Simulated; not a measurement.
The rutherfordium ion Rf+, 103 electrons, occupied as [Rn] 5f14 6d1 7s1.75 7p0.25 (fractional occupations, a model configuration).

All-electron calculation, scalar-relativistic Kohn-Sham, LDA (Slater exchange, Perdew-Wang correlation), spin-polarised, spherical densities, point nucleus; open shells are filled with parallel spins first (spin-orbit coupling, left out, can overturn this in heavy ions). Program: a radial shooting solver on a logarithmic mesh with Libxc functionals.

Energy parts (eV):
total: -1047802.02
kinetic: 1321545.10
electron-nucleus: -2734691.72
Hartree: 380990.36
exchange-correlation: -15645.76

Orbitals (lengths in bohr, moments of r in powers of bohr; r(90%) holds 90 % of the orbital's charge):
orbital  occ.  eigenvalue (eV)  r(90%)      <r>
1s up       1        -158210.2  0.0211  0.01119
1s down     1        -158210.2  0.0211  0.01119
2s up       1        -31097.27  0.0740  0.04699
2s down     1        -31097.25  0.0740  0.04699
2p up       3        -24412.54  0.0752  0.04578
2p down     3        -24412.52  0.0752  0.04578
3s up       1        -8152.821   0.180   0.1219
3s down     1        -8152.815   0.180   0.1219
3p up       3        -6349.879   0.194   0.1295
3p down     3        -6349.873   0.194   0.1295
3d up       5        -5097.553   0.184   0.1187
3d down     5        -5097.543   0.184   0.1187
4s up       1        -2227.602   0.373   0.2611
4s down     1        -2227.588   0.373   0.2611
4p up       3        -1643.178   0.415   0.2878
4p down     3        -1643.163   0.415   0.2878
4d up       5        -1166.213   0.438   0.2971
4d down     5        -1166.197   0.438   0.2971
4f up       7        -696.1293   0.436   0.2851
4f down     7        -696.1144   0.436   0.2851
5s up       1        -535.3243   0.737   0.5238
5s down     1        -535.2954   0.737   0.5238
5p up       3        -345.1541   0.851   0.5996
5p down     3        -345.1275   0.851   0.5996
5d up       5        -178.2728   0.997   0.6882
5d down     5        -178.2401   0.997   0.6881
5f up       7         -26.5364    1.48   0.9420
5f down     7         -26.4129    1.47   0.9388
6s up       1         -86.9900    1.62    1.138
6s down     1         -86.7900    1.61    1.136
6p up       3         -42.6365    2.11    1.455
6p down     3         -42.2336    2.10    1.450
6d up       1         -10.3407    3.74    2.416
6d down     0          -9.6442    3.77    2.422
6f up       0          -1.1452    16.9    10.76
6f down     0          -1.0826    18.3    11.77
7s up       1         -13.4160    4.30    2.981
7s down  0.75         -12.6757    4.35    3.006
7p up    0.25          -6.9325    6.03    4.162
7p down     0          -6.4196    6.22    4.273
7d up       0          -2.3035    11.2    7.591
7d down     0          -2.1722    11.8    7.939

The highest occupied level is 7p up at -6.932 eV. The configuration is held as typed, so some empty levels lie below it. Summed over all electrons, <r^2> = 73.12 bohr^2, which gives a Langevin (diamagnetic) susceptibility term of -57.9 x 10^-6 cm^3/mol. Spin moment in Bohr magnetons: 1.5. The density falls to 0.001 e/bohr^3 at r = 4.62 bohr.

Cost: the calculation behind this took 0.48 s on one thread (processor not recorded).
